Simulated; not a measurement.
Reactions of C₂H₉BSSi, SMILES `BCS[SiH2]C`.

Gas-phase electronic energies from the program, PBE0-D4/def2-TZVP geometries. CCSD(T)/CBS is the MP2 limit (def2-TZVPP, def2-QZVPP) plus CCSD(T) − MP2 in def2-TZVPP, frozen cores. Double bonds are as drawn, so ΔE can hold a change between cis and trans. Functionals use def2-TZVPP. One conformer a species, not always the lowest. Close contacts that the SMILES don't draw, and that count in the energies: S···B 2.10 Å in `BC([SiH3])=S`.

```tsv
reaction	MP2/CBS(def2) (kJ/mol)	ωB97M-V (kJ/mol)
`BCS[SiH2]C` + `CC([SiH3])=S` → `BC([SiH3])=S` + `CCS[SiH2]C`	-29	-25
`BCS[SiH2]C` + `F[SiH2]S[SiH2]F` → `C[SiH2]S[SiH2]F` + `BCS[SiH2]F`	-7	-8
`BCS[SiH2]C` + `C/C=C(\N)F` → `B/C=C(/N)F` + `CCS[SiH2]C`	-64	-63
`BCS[SiH2]C` + `OC(F)F` → `C[SiH2]OC(F)F` + `BCS`	-19	-25
`BCS[SiH2]C` + `CBN` → `CBN[SiH2]C` + `BCS`	22	18
`BCS[SiH2]C` + `CC=N` → `C/C=N\[SiH2]C` + `BCS`	29	25
`BCS[SiH2]C` → `BC(C)[SiH2]S`	-16	-16
```

Q: Give the CCSD(T)/CBS values in the same order. (Best estimate.)

A: Computed: -26, -7, -59, -23, 19, 28, -16 kJ/mol.

Largest T1 diagnostic: 0.020, for `BC([SiH3])=S`.

Wall times of runs on species here: PBE0-D4/def2-TZVP vibrational analysis (15 runs), 29 s to 5.1 min each. They ran on 2 to 4 threads of various Arm Neoverse and Intel Xeon processors (where recorded). Some shared hosts; development build.
